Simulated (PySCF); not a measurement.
Isomers of C2H5NSi. All species are isolated molecules in the gas phase. One relaxed conformer stands for each flexible species; it need not be the lowest. Strings in code marks are SMILES.

The S1 excitation (TDA) from two functionals at the same geometries (B3LYP-D3(BJ)/def2-TZVP), both in PySCF: PBE-D3(BJ)/def2-TZVP and M06-2X/def2-TZVP. Excitations are Tamm–Dancoff values on a coarser integration grid. The basis has no diffuse functions, so Rydberg states are missing or too high.

```csv
species,M06-2X/def2-TZVP (eV)
`C#CN[SiH3]`,5.44
`C=NC=[SiH2]` (C–N–C–Si torsion 180°),4.15
`C(=C)N=[SiH2]` (C–C–N–Si torsion 55°),3.13
`NC#C[SiH3]`,4.92
`CN=C=[SiH2]`,3.51
`C=N[SiH]=C` (C–N–Si–C torsion 47°),3.61
```

### Question
What does PBE-D3(BJ)/def2-TZVP give for each?

### Answer

- `C#CN[SiH3]`: 4.61
- `C=NC=[SiH2]` (C–N–C–Si torsion 180°): 3.22
- `C(=C)N=[SiH2]` (C–C–N–Si torsion 55°): 2.71
- `NC#C[SiH3]`: 4.78
- `CN=C=[SiH2]`: 3.06
- `C=N[SiH]=C` (C–N–Si–C torsion 47°): 3.14
Over these rows, drawn at random from the members with no instability flagged (it was tested for open shells, ions and some series alone), PBE minus M06-2X: mean -0.54 eV, from -0.93 eV to -0.14 eV.
